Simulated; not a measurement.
`NC(=S)[SiH2][SiH3]`. Total charge 0; spin multiplicity 1.

```csv
atom,x (Å),y (Å),z (Å)
N1,1.4151,-1.0232,-1.6458
C2,0.7134,-0.0206,-1.1175
S3,-0.0309,1.1508,-2.0030
Si4,0.5198,0.1324,0.7605
Si5,-1.7343,0.5578,1.1960
H6,1.5097,-1.0913,-2.6490
H7,1.8547,-1.7207,-1.0697
H8,0.9989,-1.1238,1.4208
H9,1.4071,1.2372,1.2070
H10,-2.0171,0.2831,2.6332
H11,-2.5649,-0.3529,0.3660
H12,-2.0715,1.9711,0.9015
```

(1) What are the harmonic wavenumbers in cm⁻¹ at PBE0-D4/def2-TZVP (finite differences of forces, unscaled)? (Estimate.)

(2) Is this a minimum?

(3) Give the ideal-gas thermochemistry at 298.15 K and 1 bar (rigid rotor, harmonic oscillator; point group C1, symmetry number 1).

## Answers

(1) The program gave: 31, 85, 124, 199, 330, 375, 401, 435, 438, 531, 574, 599, 656, 706, 772, 876, 922, 931, 936, 939, 1263, 1399, 1635, 2160, 2208, 2229, 2232, 2253, 3556, 3700.

(2) Yes, all 30 modes are real.

(3) Zero-point energy 200.3 kJ/mol; H(298) − E = 225.0 kJ/mol; entropy 382.8 J/(mol·K), of which translation 168.7, rotation 118.6, vibration 95.5; G(298) − E = 110.9 kJ/mol. Modes under 100 cm⁻¹ are hindered rotations or soft bends, so the harmonic entropy is rough.

Wall-clock times of runs on this molecule (12 atoms): PBE0-D4/def2-TZVP relaxation, 67 s; PBE0-D4/def2-TZVP vibrational analysis, 3.4 min. They ran on 4 threads of Arm Neoverse V1. The hosts were shared, so the times are rough. The program was a development build.
